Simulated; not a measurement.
The numbers below are computed, except where a source is named.
All-electron atom: Cf XXVII in [Xe] 4f14 5d4. Code: a radial shooting solver on a logarithmic mesh with Libxc functionals. Model: Dirac Kohn-Sham, relativistic LDA (MacDonald-Vosko exchange, VWN5 correlation), spin-unpolarised, spherical densities, finite nucleus; open shells fill j = l - 1/2 first; Fermi nuclear charge, rms radius 5.84 fm (estimated from 0.836 A^(1/3) + 0.57 fm).

Unscreened Slater integrals over Kohn-Sham orbitals (hartree). Large and small components are both included. Empty in this configuration: 5d5/2.

\begin{tabular}{lr}
integral & value \\ \hline
F0(5d3/2,5d3/2) & 1.3351 \\
F2(5d3/2,5d3/2) & 0.70766 \\
F0(5d3/2,5p3/2) & 1.3644 \\
F2(5d3/2,5p3/2) & 0.72620 \\
G1(5d3/2,5p3/2) & 0.92165 \\
G3(5d3/2,5p3/2) & 0.58975 \\
F0(5d3/2,5p1/2) & 1.4242 \\
G1(5d3/2,5p1/2) & 0.88931 \\
F0(5d3/2,5s1/2) & 1.4357 \\
G2(5d3/2,5s1/2) & 0.68245 \\
F0(5d3/2,5d5/2) & 1.3186 \\
F2(5d3/2,5d5/2) & 0.69857 \\
G2(5d3/2,5d5/2) & 0.69557 \\
G4(5d3/2,5d5/2) & 0.48171 \\
F0(5p3/2,5p3/2) & 1.3969 \\
F2(5p3/2,5p3/2) & 0.75160 \\
F0(5p3/2,5p1/2) & 1.4623 \\
G2(5p3/2,5p1/2) & 0.73031 \\
F0(5p3/2,5s1/2) & 1.4750 \\
G1(5p3/2,5s1/2) & 0.93577 \\
F0(5p3/2,5d5/2) & 1.3465 \\
F2(5p3/2,5d5/2) & 0.71444 \\
G1(5p3/2,5d5/2) & 0.90443 \\
G3(5p3/2,5d5/2) & 0.57766 \\
F0(5p1/2,5p1/2) & 1.5446 \\
F0(5p1/2,5s1/2) & 1.5603 \\
G1(5p1/2,5s1/2) & 1.0763 \\
F0(5p1/2,5d5/2) & 1.4025 \\
G3(5p1/2,5d5/2) & 0.53617 \\
F0(5s1/2,5s1/2) & 1.5769 \\
F0(5s1/2,5d5/2) & 1.4134 \\
G2(5s1/2,5d5/2) & 0.64220 \\
F0(5d5/2,5d5/2) & 1.3029 \\
F2(5d5/2,5d5/2) & 0.69135 \\
F4(5d5/2,5d5/2) & 0.47868 \\
\end{tabular}

Timing: the run behind this took 0.15 s (wall time) on one thread (processor not recorded).
